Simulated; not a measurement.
Ionisation ladder of nitrogen, from N I to N IV. Each ion is in the ground configuration listed by NIST, and IE = E(next ion) - E(this ion). All-electron calculation, scalar-relativistic Kohn-Sham, PBEsol, spin-polarised, spherical densities, finite nucleus; open shells are filled with parallel spins first; Fermi nuclear charge, rms radius 2.5582 fm. Program: a radial shooting solver on a logarithmic mesh with Libxc functionals.

species  configuration  IE, Delta-SCF (eV)  -e(HOMO) (eV)   HOMO  <r> HOMO (bohr)  IE, NIST (eV)       kind  error (eV)
N I       [He] 2s2 2p3              14.848          8.255  2p up             1.43         14.534       exp.      +0.313
N II      [He] 2s2 2p2              29.986         21.960  2p up             1.25         29.601  semi-emp.      +0.385
N III     [He] 2s2 2p1              47.494         38.412  2p up             1.13         47.445  semi-emp.      +0.049
N IV          [He] 2s2              76.118         67.855     2s             1.11         77.474       exp.      -1.355

Reference values: NIST Atomic Spectra Database (exp. = measured, semi-emp. = semi-empirical, theory = theoretical value adopted there). The ionisation energy per charge of the ion left behind rises most, in proportion, at N IV ([He] 2s2), from 15.831 to 19.030 eV. Against the entries that are not theoretical the mean signed error is +0.5 % and the largest +2.2 %. Open shells are spherical and high-spin; term and fine-structure splittings are not resolved.

Run times: 5 timed runs behind this took 0.04 to 2.5 s of wall time each (median 0.06 s), on one thread (processor not recorded).
